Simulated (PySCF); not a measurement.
# Inner-shell spinors of the heavy atoms in SMILES BB[AsH2], AsB₂H₅

Atoms are numbered as in `[BH2:1][BH:2][AsH2:3]`. Each H is labelled by its parent atom.

Method: core levels at PBE0/pcJ-1 (dyall-v2z on As), no solvent, finite nuclei, PBE0-D3(BJ)/def2-SVP geometry; PySCF 2.14.0.

Spinor energies are not binding energies: they lack relaxation and carry the functional's self-interaction error, while the splittings of deep shells compare well with spectra.

Q: List the spinor energies −ε of As3 between 25 eV and 9 keV with their spin–orbit splittings (two-component X2C with spin–orbit coupling (screened-nuclear two-electron part)).

A: 
```csv
shell,−ε (eV),splitting (eV)
2s,1506.3,
2p1/2,1344.1,36.44
2p3/2,1307.6,
3s,198.36,
3p1/2,143.45,5.10
3p3/2,138.35,
3d3/2,44.45,0.73
3d5/2,43.72,
```

Q: What binding energies does ΔSCF with one localised hole give?

A: 
```json
{"atom": "As3", "line": "3d5/2", "binding energy (eV)": "48.41", "−ε less binding energy (eV)": "-4.69", "partner line (eV)": "3d3/2 49.14"}
```

−ε falls short of the binding energy where the functional's self-interaction lifts the orbital by more than relaxation lowers the ion. The partner line adds the orbital splitting. Absolute values are off by a few eV, shifts between compounds are better.

The PySCF run behind this (8 atoms in its input) took 32 s of wall time on one thread of Arm Neoverse V2, with a peak memory of 0.91 GiB. The host was shared with other jobs, which can slow a run.
